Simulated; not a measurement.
Results of a calculation; reference values are marked as such.
Level of theory: scalar-relativistic Kohn-Sham, PBE, spin-unpolarised, spherical densities, finite nucleus; Fermi nuclear charge, rms radius of each element as measured or else 0.836 A^(1/3) + 0.57 fm (a radial shooting solver on a logarithmic mesh with Libxc functionals). Each species is in its NIST ground configuration. Rank K3+, Cs3+, Rb3+, Fr3+ by Delta-SCF ionisation energy (eV), largest first.

Answer. K3+ 63.025, Rb3+ 53.569, Cs3+ 45.169, Fr3+ 42.026.

Timing: 8 timed runs behind this needed 0.04 to 0.12 s of wall time each (median 0.08 s), on one thread (processor not recorded).
